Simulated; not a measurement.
`[NH2][Y]([NH2])[O][SiH3]` + `C[SiH](O)S` → `C[SiH](S)O[SiH3]` + `[NH2][Y]([NH2])[OH]`  (ligand exchange at the Si–O bond)

Calculated with an electronic-structure code (gas phase, PBE0-D4/def2-TZVP geometries, no zero-point term in ΔE). CCSD(T)/CBS adds triple-zeta CCSD(T) − MP2 to the extrapolated MP2 energy (def2 sets, frozen cores). Functionals use def2-TZVPP. B3LYP here is the variant with VWN-RPA as its local correlation; programs differ in this. def2 core potentials past Kr. For Y outer-core shells are correlated without core-valence functions, which leaves a few kJ/mol of doubt a bond. Each species was taken in one conformer, which may not be the lowest.

Question: Is it downhill or uphill in electronic energy at CCSD(T)/CBS, and by how much? (An estimate is asked.)

Answer: Computed: Uphill: ΔE = +11.0 kJ/mol.

Question: What do these levels give: PBE-D4, r2SCAN-D4, ωB97M-V, B2PLYP, PBE, PBE0, B3LYP, HF/def2-TZVPP, CCSD(T)/def2-TZVPP, HF/def2-QZVPP, MP2/def2-QZVPP, MP2/CBS(def2)? (An estimate is asked.)

Answer: The calculation gave: PBE-D4 12.1, r2SCAN-D4 13.3, ωB97M-V 10.0, B2PLYP 13.7, PBE 16.4, PBE0 15.7, B3LYP 15.0, HF/def2-TZVPP 14.7, CCSD(T)/def2-TZVPP 13.2, HF/def2-QZVPP 15.0, MP2/def2-QZVPP 10.7, MP2/CBS(def2) 9.6 kJ/mol.

Largest T1 diagnostic among the species: 0.013.

The D4 term adds −7.0 kJ/mol with B3LYP and −4.0 kJ/mol with PBE0; it sums over pairs of atoms, weighted by their polarisabilities, and B3LYP, whose exchange is more repulsive, gets the larger term.

Wall-clock times of runs on species here (9 to 13 atoms): PBE-D4/def2-TZVPP single point (4 runs), 1.4 to 4.2 s each; B97M-V/def2-TZVPP single point (3 runs), 4.1 to 12 s each; MP2/def2-QZVPP single point (4 runs), 9 to 42 s each; CCSD(T)/def2-TZVPP single point (4 runs), 97 s to 6.6 min each. They ran on 2 to 4 threads of various AMD EPYC and Arm Neoverse processors. The hosts were shared with other jobs. The program was a development build.
